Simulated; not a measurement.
Q: All-electron atom: Rn IV in [Hg] 6p3. All-electron calculation, scalar-relativistic Kohn-Sham, LDA (Slater exchange, VWN5 correlation), spin-polarised, spherical densities, finite nucleus; open shells are filled with parallel spins first (spin-orbit coupling, left out, can overturn this in heavy ions); Fermi nuclear charge, rms radius 5.6915 fm. Program: a radial shooting solver on a logarithmic mesh with Libxc functionals. Some entries of the table are withheld. Estimate them.

orbital  occ.  eigenvalue (eV)  <1/r> (bohr^-1)  r(max) (bohr)
1s up       1        -98508.62            109.1       0.009136
1s down     1        -98508.53            109.1       0.009136
2s up       1        -17967.47            25.68        0.05346
2s down     1        -17967.43            25.68        0.05346
2p up       3        -15254.02            22.17        0.04491
2p down     3        -15253.95            22.17        0.04491
3s up       1        -4430.253            9.507         0.1509
3s down     1        -4430.197            9.507         0.1509
3p up       3        -3662.623            8.502         0.1520
3p down     3        -3662.562            8.502         0.1520
3d up       5        -2923.958            7.948         0.1239
3d down     5        -2923.902            7.948         0.1239
4s up       1        -1079.314            4.122         0.3376
4s down     1        -1079.226            4.122         0.3376
4p up       3        -827.7889            3.678         0.3578
4p down     3        -827.6940            3.679         0.3578
4d up       5        -550.7814            3.317         0.3623
4d down     5        -550.6776            3.317         0.3623
4f up       7        -248.6390            2.951         0.3203
4f down     7        -248.5278            2.952         0.3203
5s up       1        -233.0909            1.795         0.7190
5s down     1        -232.8551            1.796         0.7190
5p up       3        -159.2889            1.547         0.7999
5p down     3        -159.0170            1.548         0.7999
5d up       5         -77.7039            1.225         0.9348
5d down     5         -77.1739            1.232         0.9336
6s up       1              (1)              (2)          1.619
6s down     1              (3)              (4)          1.605
6p up       3         -35.7632           0.5921          1.942
6p down     0         -33.6074           0.5916          1.931
7s up       0         -18.6840           0.3466          3.542
7s down     0         -17.8322           0.3329          3.625
5f up       0         -15.6027           0.5478          1.814
5f down     0         -13.9463           0.5394          1.736

A: 
(1) 6s up eigenvalue (eV): -52.0833
(2) 6s up <1/r> (bohr^-1): 0.7286
(3) 6s down eigenvalue (eV): -50.1593
(4) 6s down <1/r> (bohr^-1): 0.7364

Run time: the calculation behind this took 0.32 s of wall time on one thread (processor not recorded).
